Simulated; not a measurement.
`CC(C)[SiH2]Cl` + `NC[SiH3]` → `[SiH3]CN[SiH2]Cl` + `CCC`  (ligand exchange at the Si–C bond)

Computed with an electronic-structure code on PBE0-D4/def2-TZVP structures; ΔE is electronic, products minus reactants. CBS: MP2 limit from def2 TZ/QZ plus the TZ coupled-cluster correction, frozen cores. DFT in def2-TZVPP. B3LYP here is the variant with VWN-RPA as its local correlation; programs differ in this. Each species was taken in one conformer, which may not be the lowest.

| level | ΔE (eV) |
| --- | --- |
| ωB97X-V | -0.71 |
| B2PLYP | -0.78 |
| r2SCAN | -0.74 |
| B3LYP | -0.81 |
| HF/def2-TZVPP | -0.88 |
| CCSD(T)/def2-TZVPP | -0.72 |
| SCS-MP2/def2-QZVPP | -0.76 |
| CCSD/CBS(def2) | -0.74 |

(1) What does CCSD(T)/CBS give? (Estimate.)

Largest T1 diagnostic among the species: 0.011.

## Answers

(1) The calculation gave: -0.72 eV. The listed levels differ from it by 0.01, -0.06, -0.02, -0.09, -0.16, 0.00, -0.04, -0.02 eV.

In def2-TZVPP, CCSD(T) changes the Hartree–Fock value by +0.16 eV (the triples alone add +0.02 eV) and MP2 changes it by +0.15 eV. The D4 term adds +0.05 eV with B3LYP and +0.02 eV with PBE0; it sums over pairs of atoms, weighted by their polarisabilities, and B3LYP, whose exchange is more repulsive, gets the larger term.

CCSD(T)/CBS has its own doubt, a few kJ/mol and more with outer-core shells, so smaller differences from it don't rank the levels.

Wall-clock times of runs on species here (10 to 14 atoms): PBE0-D4/def2-TZVPP single point (4 runs), 1.9 to 5.5 s each; PBE0-D4/def2-TZVP relaxation (4 runs), 12 to 57 s each; MP2/def2-QZVPP single point (4 runs), 14 to 50 s each; CCSD(T)/def2-TZVPP single point (4 runs), 38 s to 8.4 min each. They ran on 2 to 4 threads of various AMD EPYC and Arm Neoverse processors (where recorded). Some hosts were shared, and the program was a development build.
